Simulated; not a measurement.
# Nudged elastic band run: B2H4S2

Input file:

```yaml
crystal:
  periodic: [false, false, false]
  atoms:
    - { symbol: B, position_ang: [-0.33786, 1.734297, -0.708986] }
    - { symbol: S, position_ang: [-0.266105, 0.937613, 0.856159] }
    - { symbol: B, position_ang: [0.15597, -0.758482, 0.408923] }
    - { symbol: S, position_ang: [0.333613, -1.956948, 1.676752] }
    - { symbol: H, position_ang: [-0.135301, 1.162504, -1.708342] }
    - { symbol: H, position_ang: [-0.599569, 2.874995, -0.723544] }
    - { symbol: H, position_ang: [0.308567, -1.052453, -0.709933] }
    - { symbol: H, position_ang: [0.632786, -2.998726, 0.853072] }
basis:
  gaussian: { orbitals: STO-3G }
hamiltonian:
  xc: r2scan
  dispersion: d4
neb:
  order_check: false
  images: 5
  f_tol: 0.03
  max_iterations: 60
  initial_path: idpp
  final_atoms:
    - { symbol: B, position_ang: [-0.33790051, 1.73393482, -0.70900207] }
    - { symbol: S, position_ang: [-0.26088815, 0.93967225, 0.85728265] }
    - { symbol: B, position_ang: [0.15712007, -0.75720671, 0.4099896] }
    - { symbol: S, position_ang: [0.32988197, -1.95774545, 1.67650839] }
    - { symbol: H, position_ang: [-0.59982919, 2.87463192, -0.72712174] }
    - { symbol: H, position_ang: [-0.13849828, 1.15781748, -1.70651047] }
    - { symbol: H, position_ang: [0.31075123, -1.05009725, -0.70909402] }
    - { symbol: H, position_ang: [0.63146386, -2.99820705, 0.85204865] }
```

Run as:

```bash
$ dft run input.yaml --threads 1 --pin off --max-ram 2048MiB --backend cpu --events-out ev --progress --plain --runs-dir out
```

Output, in part (warnings, iteration lines, the closing report on the highest movable image, with atoms numbered from 0):

```
NEB end point (image 0): max|allowed force component| = 4.541e-3 eV/Å (the criterion of neb.relax_end_points is 1.000e-2)
NEB end point (image 6): max|allowed force component| = 1.160e-2 eV/Å (the criterion of neb.relax_end_points is 1.000e-2)
NEB iter   1: max|band force component| = 1.446e0 eV/Å  barrier→ = 0.8525 eV  barrier← = 0.8524 eV  Δτ_max = 0.1964 Å  (154 SCF iters)
NEB iter   2: max|band force component| = 1.247e0 eV/Å  barrier→ = 0.7735 eV  barrier← = 0.7734 eV  Δτ_max = 0.1422 Å  (131 SCF iters)
NEB iter   3: max|band force component| = 3.306e-1 eV/Å  barrier→ = 0.7153 eV  barrier← = 0.7153 eV  CI = image 3  Δτ_max = 0.0338 Å  (121 SCF iters)
NEB iter   4: max|band force component| = 2.662e-1 eV/Å  barrier→ = 0.7046 eV  barrier← = 0.7046 eV  CI = image 3  Δτ_max = 0.0575 Å  (126 SCF iters)
NEB iter   5: max|band force component| = 1.147e-1 eV/Å  barrier→ = 0.6948 eV  barrier← = 0.6948 eV  CI = image 3  Δτ_max = 0.0679 Å  (126 SCF iters)
NEB iter   6: max|band force component| = 1.390e-1 eV/Å  barrier→ = 0.6892 eV  barrier← = 0.6891 eV  CI = image 3  Δτ_max = 0.0339 Å  (127 SCF iters)
NEB iter   7: max|band force component| = 8.927e-2 eV/Å  barrier→ = 0.6873 eV  barrier← = 0.6872 eV  CI = image 3  Δτ_max = 0.0586 Å  (125 SCF iters)
NEB iter   8: max|band force component| = 3.573e-2 eV/Å  barrier→ = 0.6837 eV  barrier← = 0.6837 eV  CI = image 3  Δτ_max = 0.0505 Å  (125 SCF iters)
NEB iter   9: max|band force component| = 5.512e-2 eV/Å  barrier→ = 0.6817 eV  barrier← = 0.6816 eV  CI = image 3  Δτ_max = 0.0252 Å  (126 SCF iters)
NEB iter  10: max|band force component| = 2.088e-1 eV/Å  barrier→ = 0.6810 eV  barrier← = 0.6809 eV  CI = image 3  Δτ_max = 0.0126 Å  (126 SCF iters)
NEB iter  11: max|band force component| = 3.727e-2 eV/Å  barrier→ = 0.6804 eV  barrier← = 0.6803 eV  CI = image 3  Δτ_max = 0.0252 Å  (123 SCF iters)
NEB iter  12: max|band force component| = 2.315e-2 eV/Å  barrier→ = 0.6794 eV  barrier← = 0.6793 eV  CI = image 3  Δτ_max = 0.0252 Å  (121 SCF iters)
NEB iter  13: max|band force component| = 7.673e-2 eV/Å  barrier→ = 0.6783 eV  barrier← = 0.6782 eV  CI = image 3  Δτ_max = 0.0390 Å  (25 SCF iters)
NEB iter  14: max|band force component| = 4.736e-2 eV/Å  barrier→ = 0.6762 eV  barrier← = 0.6761 eV  CI = image 3  Δτ_max = 0.0396 Å  (126 SCF iters)
NEB iter  15: max|band force component| = 5.853e-2 eV/Å  barrier→ = 0.6732 eV  barrier← = 0.6731 eV  CI = image 3  Δτ_max = 0.0421 Å  (126 SCF iters)
NEB iter  16: max|band force component| = 9.138e-2 eV/Å  barrier→ = 0.6688 eV  barrier← = 0.6688 eV  CI = image 3  Δτ_max = 0.0504 Å  (127 SCF iters)
NEB iter  17: max|band force component| = 1.521e-1 eV/Å  barrier→ = 0.6613 eV  barrier← = 0.6613 eV  CI = image 3  Δτ_max = 0.0433 Å  (126 SCF iters)
NEB iter  18: max|band force component| = 2.172e-1 eV/Å  barrier→ = 0.6524 eV  barrier← = 0.6523 eV  CI = image 3  Δτ_max = 0.0505 Å  (127 SCF iters)
NEB iter  19: max|band force component| = 2.251e-1 eV/Å  barrier→ = 0.6524 eV  barrier← = 0.6523 eV  CI = image 3  Δτ_max = 0.1010 Å  (126 SCF iters)
NEB iter  20: max|band force component| = 2.962e-1 eV/Å  barrier→ = 0.6583 eV  barrier← = 0.6582 eV  CI = image 3  Δτ_max = 0.2000 Å  (126 SCF iters)
NEB iter  21: max|band force component| = 1.051e0 eV/Å  barrier→ = 0.6690 eV  barrier← = 0.6690 eV  CI = image 2  Δτ_max = 0.1016 Å  (124 SCF iters)
NEB iter  22: max|band force component| = 6.280e-1 eV/Å  barrier→ = 0.7012 eV  barrier← = 0.7011 eV  CI = image 4  Δτ_max = 0.0997 Å  (126 SCF iters)
NEB iter  23: max|band force component| = 1.861e-1 eV/Å  barrier→ = 0.6720 eV  barrier← = 0.6720 eV  CI = image 4  Δτ_max = 0.0533 Å  (124 SCF iters)
NEB iter  24: max|band force component| = 2.194e-1 eV/Å  barrier→ = 0.6727 eV  barrier← = 0.6726 eV  CI = image 4  Δτ_max = 0.0213 Å  (120 SCF iters)
NEB iter  25: max|band force component| = 6.264e-2 eV/Å  barrier→ = 0.6706 eV  barrier← = 0.6705 eV  CI = image 4  Δτ_max = 0.0153 Å  (122 SCF iters)
NEB iter  26: max|band force component| = 3.672e-2 eV/Å  barrier→ = 0.6704 eV  barrier← = 0.6704 eV  CI = image 4  Δτ_max = 0.0092 Å  (110 SCF iters)
NEB iter  27: max|band force component| = 1.962e-2 eV/Å  barrier→ = 0.6704 eV  barrier← = 0.6703 eV  CI = image 4  Δτ_max = 0.0000 Å  (213 SCF iters)
Total energy: -22831.43611873 eV, -839.0398016602 hartree
Atom 0 at     0.323359     1.381295    -0.822895 Å, force    -0.002234     0.002520    -0.001762 eV/Å
Atom 1 at     0.636540     1.127867     0.951675 Å, force    -0.001221    -0.000794     0.004276 eV/Å
Atom 2 at    -0.044099    -0.450049     0.555072 Å, force     0.000072    -0.002927    -0.001989 eV/Å
Atom 3 at    -0.137135    -1.769555     1.722684 Å, force     0.001057     0.001426     0.001344 eV/Å
Atom 4 at     1.199149     1.276051    -1.598982 Å, force     0.000688    -0.000415    -0.002844 eV/Å
Atom 5 at    -0.741637     1.702438    -1.197999 Å, force     0.002672    -0.002464     0.000614 eV/Å
Atom 6 at    -0.434614    -0.656941    -0.542022 Å, force    -0.000574     0.003407     0.000869 eV/Å
Atom 7 at    -0.709463    -2.668307     0.876568 Å, force    -0.000460    -0.000754    -0.000508 eV/Å
Dipole moment:    -0.071552    -0.199887     0.011404 e Å
```

It converged. The band force fell under the threshold earlier too, but the program's further tests of the path sent the band on. The profile has 2 maxima (images 2, 4) with wells between them (image 3): this band takes more than one step, which may be the mechanism or a detour left from its start path. A vibrational analysis at the climbing image gives one clearly imaginary mode, 227i cm⁻¹: a first-order saddle point. Limits of this set-up: minimal basis.

Final band (atoms are numbered from 1 in the order of the input):

```
image  path coordinate (Å)  energy (kcal/mol)  dihedral H6–B1–S2–B3 (°)
    0                 0.00                0.0                       180
    1                 0.95                6.6                       142
    2                 1.91               15.4                       104
    3                 2.86               12.6                       106
    4                 3.81               15.5                        84
    5                 4.83                7.4                        41
    6                 5.84                0.0                         0
```

Time of the run: 9.4 min on 1 CPU thread of a shared host.
